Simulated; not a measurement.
C2H7ClOSi can be A, `OCC[SiH2]Cl`, or B, `CCO[SiH2]Cl`.

Gas-phase electronic energies from the program, PBE0-D4/def2-TZVP geometries. CCSD(T)/CBS adds triple-zeta CCSD(T) − MP2 to the extrapolated MP2 energy (def2 sets, frozen cores). Functionals use def2-TZVPP. B3LYP here is the variant with VWN-RPA as its local correlation; programs differ in this. One conformer a species, not always the lowest.

A:

```xyz
12

O     1.9694    0.8580    1.1183
C     0.9336    0.7465    0.1657
C    -0.0624   -0.3527    0.4979
Si   -1.5195   -0.4622   -0.6623
Cl   -0.8599   -0.9010   -2.5671
H     2.4812    0.0451    1.1046
H     1.3417    0.5921   -0.8415
H     0.4343    1.7189    0.1643
H    -0.4578   -0.1955    1.5088
H     0.4345   -1.3306    0.5001
H    -2.2506    0.8265   -0.7384
H    -2.4445   -1.5451   -0.2505
```

B:

Z-matrix (Å, degrees):
```
C
C 1 1.507
H 1 1.091 2 110.5
H 1 1.092 2 110.7 3 120.1
H 1 1.093 2 110.2 3 -119.9
O 2 1.421 1 109.2 3 -59.5
H 2 1.098 1 110.5 3 179.7
H 2 1.096 1 110.6 3 60.7
Si 6 1.625 2 124.4 1 -170.1
Cl 9 2.058 6 111.1 2 -63.1
H 9 1.475 6 106.9 2 178.6
H 9 1.483 6 111.3 2 54.7
```

Task: Which isomer does CCSD(T)/CBS put lower? Give the gap. (An estimate is asked.)

Result: the program gave: B, by 108.3 kJ/mol.

Task: Give E(B) − E(A) in kJ/mol with B2PLYP, r2SCAN-D4, CCSD(T)/def2-SVP, PBE0-D4, B3LYP-D4, CCSD(T)/def2-TZVPP, LDA (SPW92). (Best estimate.)

Result: the program gave: B2PLYP -114.0, r2SCAN-D4 -108.5, CCSD(T)/def2-SVP -104.7, PBE0-D4 -100.3, B3LYP-D4 -112.0, CCSD(T)/def2-TZVPP -108.6, LDA (SPW92) -98.4. None reverses the order clearly.

Task: Does the order hold for the free energy at 298.15 K (harmonic terms from PBE0-D4)? (An estimate is asked.)

Result: the program gave: Yes: G(B) − G(A) = -108.4 kJ/mol, for one conformer each. Modes under 60 cm⁻¹, often nearly free rotors, make the harmonic entropy too high.

Largest T1 diagnostic: 0.010.

In def2-TZVPP, CCSD(T) changes the Hartree–Fock value by +17.2 kJ/mol (the triples alone add +2.0 kJ/mol) and MP2 changes it by +15.4 kJ/mol. From BLYP to BHLYP (50 % exact exchange), in def2-TZVPP and without D4, E(B) − E(A) moves by −6.7 kJ/mol.

Wall times of runs on species here (12 atoms): PBE0-D4/def2-TZVPP single point (2 runs), 3.6 to 6 s each; B3LYP-D4/def2-TZVPP single point (2 runs), 6 to 9.5 s each; r2SCAN-D4/def2-TZVPP single point (2 runs), 6 to 9.5 s each; PBE0-D4/def2-TZVP relaxation (2 runs), 22 to 99 s each; PBE0-D4/def2-TZVP vibrational analysis (2 runs), 3.6 to 5.1 min each; CCSD(T)/def2-TZVPP single point (2 runs), 3.7 to 6.1 min each. They ran on 4 threads of Arm Neoverse N1 or Arm Neoverse V1 (where recorded). Some hosts were shared with other jobs. The program was a development build.
